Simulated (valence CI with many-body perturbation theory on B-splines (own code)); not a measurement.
Sensitivity of CI+MBPT for Lu XLIX

Computed by relativistic CI+MBPT: five valence electrons over a frozen Dirac-Fock core [Ar], radial functions for each j: 6 s, 6 p, 5 d, 5 f, 1 g, with the one-electron correlation potential Σ1 (screened to all orders), the two-electron term Σ2, the three-electron term Σ3, Breit, model QED; selected single and double excitations, second order for the rest, scaled by the run's own slope (own B-spline code, finite nucleus).

No measured spectrum was set against this ion. As an estimate, large intervals hold to a few tenths of a per cent, small ones and those within an open d or f shell to about a per cent. Among the levels kept, up to 420 cm⁻¹ of a level comes from second order outside the variational space, and about a tenth of that is noise between levels of different J, which matters for small intervals. Only levels of the ground parity were solved; by the run's estimate the other parity begins above the list, which can be wrong where configurations are misplaced.

The reference run has the lowest level (3d3/2^4 3d5/2) J=5/2 and an ionisation energy of 4210.26 eV. Its largest variational space holds 9997 state functions.

Levels are named by their leading jj configuration (3d3/2^4 stands for four electrons in 3d with j = 3/2), which in mixed levels can hold well under half, so a name can repeat and another be missing. Letters in brackets count levels of one name in rising energy.

Changed runs:
A. selection threshold (hartree) 2e-08 → 1e-06
B. scale of Σ2 1 → 0.8
C. hole-hole ladder in Σ2 on → off
D. scale of Σ1 1 → 0 (bad on purpose)

Excitation energies of the reference run in cm⁻¹, and shifts in cm⁻¹:

| Level | Reference | A | B | C | D |
| --- | --- | --- | --- | --- | --- |
| (3d3/2^3 3d5/2^2) J=5/2 [a] | 373270 | 0 | -1013 | -4865 | -1840 |
| (3d3/2^3 3d5/2^2) J=7/2 [a] | 464298 | 0 | -601 | -4431 | -1855 |
| (3d3/2^3 3d5/2^2) J=11/2 | 475161 | -34 | -1330 | -8569 | -1852 |
| (3d3/2^3 3d5/2^2) J=3/2 [a] | 477472 | -13 | -271 | -436 | -1881 |
| (3d3/2^3 3d5/2^2) J=9/2 | 515980 | -22 | -709 | -5669 | -1909 |
| (3d3/2^3 3d5/2^2) J=5/2 [b] | 542801 | 0 | +81 | -1597 | -1964 |
| (3d3/2^3 3d5/2^2) J=1/2 | 567009 | -23 | +233 | +1049 | -2055 |
| (3d3/2^3 3d5/2^2) J=7/2 [b] | 578754 | 0 | +88 | -2324 | -1942 |
| (3d3/2^3 3d5/2^2) J=3/2 [b] | 701992 | -13 | +508 | +7396 | -2177 |
| (3d3/2^2 3d5/2^3) J=5/2 [a] | 830780 | 0 | -1459 | -5070 | -3655 |
| (3d3/2^2 3d5/2^3) J=7/2 [a] | 895590 | 0 | -1251 | -7100 | -3741 |
| (3d3/2^2 3d5/2^3) J=11/2 | 899989 | -40 | -2083 | -12070 | -3728 |
| Ionisation energy (eV) | 4210.26 | -0.00017 | -2.15 | -0.61 | -2.28 |

Cost: 5 timed runs behind this needed 18 to 21 s of wall time each (median 20 s), on one thread of Intel Xeon 6975P-C (Granite Rapids). The hosts were shared with other jobs.
